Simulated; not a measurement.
The numbers below are computed, except where a source is named.
Cm1.75+, configuration [Xe] 4f14 5d(up 5, down 4.25) 5f7 6s2 6p6 7s2 (fractional occupations, a model configuration).

Level of theory: scalar-relativistic Kohn-Sham, PBE, spin-polarised, spherical densities, point nucleus; open shells are filled with parallel spins first (spin-orbit coupling, left out, can overturn this in heavy ions) (a radial shooting solver on a logarithmic mesh with Libxc functionals).

Energy parts (hartree):
part                       energy
total                 -31222.0942
kinetic                37512.6720
electron-nucleus      -79685.2079
Hartree                11459.9376
exchange-correlation    -509.4959

Orbitals (lengths in bohr, moments of r in powers of bohr; <r^-3> diverges for s and p1/2):
| orbital | occ. | eigenvalue (hartree) | <r^-3> |
|---|---|---|---|
| 1s up | 1 | -4740.970 | - |
| 1s down | 1 | -4740.969 | - |
| 2s up | 1 | -901.9260 | - |
| 2s down | 1 | -901.9185 | - |
| 2p up | 3 | -736.7166 | 57120 |
| 2p down | 3 | -736.7099 | 57120 |
| 3s up | 1 | -231.5370 | - |
| 3s down | 1 | -231.5009 | - |
| 3p up | 3 | -186.1857 | 14090 |
| 3p down | 3 | -186.1476 | 14090 |
| 3d up | 5 | -149.6513 | 1502 |
| 3d down | 5 | -149.6189 | 1502 |
| 4s up | 1 | -61.15955 | - |
| 4s down | 1 | -61.13234 | - |
| 4p up | 3 | -46.38308 | 3792 |
| 4p down | 3 | -46.36021 | 3790 |
| 4d up | 5 | -32.48876 | 371.5 |
| 4d down | 5 | -32.46291 | 371.4 |
| 4f up | 7 | -18.09021 | 84.57 |
| 4f down | 7 | -18.05181 | 84.57 |
| 5s up | 1 | -14.58011 | - |
| 5s down | 1 | -14.44968 | - |
| 5p up | 3 | -9.92198 | 941.8 |
| 5p down | 3 | -9.75700 | 953.3 |
| 5d up | 5 | -5.26806 | 77.13 |
| 5d down | 4.25 | -5.07768 | 78.07 |
| 5f up | 7 | -1.00730 | 9.419 |
| 5f down | 0 | -0.82973 | 9.035 |
| 6s up | 1 | -2.78394 | - |
| 6s down | 1 | -2.62925 | - |
| 6p up | 3 | -1.61631 | 164.5 |
| 6p down | 3 | -1.50843 | 152.7 |
| 7s up | 1 | -0.60854 | - |
| 7s down | 1 | -0.58775 | - |

The highest occupied level is 7s down at -15.994 eV. The configuration is held as typed, so some empty levels lie below it. Summed over all electrons, <r^2> = 70.94 bohr^2, which gives a Langevin (diamagnetic) susceptibility term of -56.2 x 10^-6 cm^3/mol. The density falls to 0.001 e/bohr^3 at r = 4.59 bohr.

Run time: the run behind this needed 0.37 s (wall time) on one thread (processor not recorded).
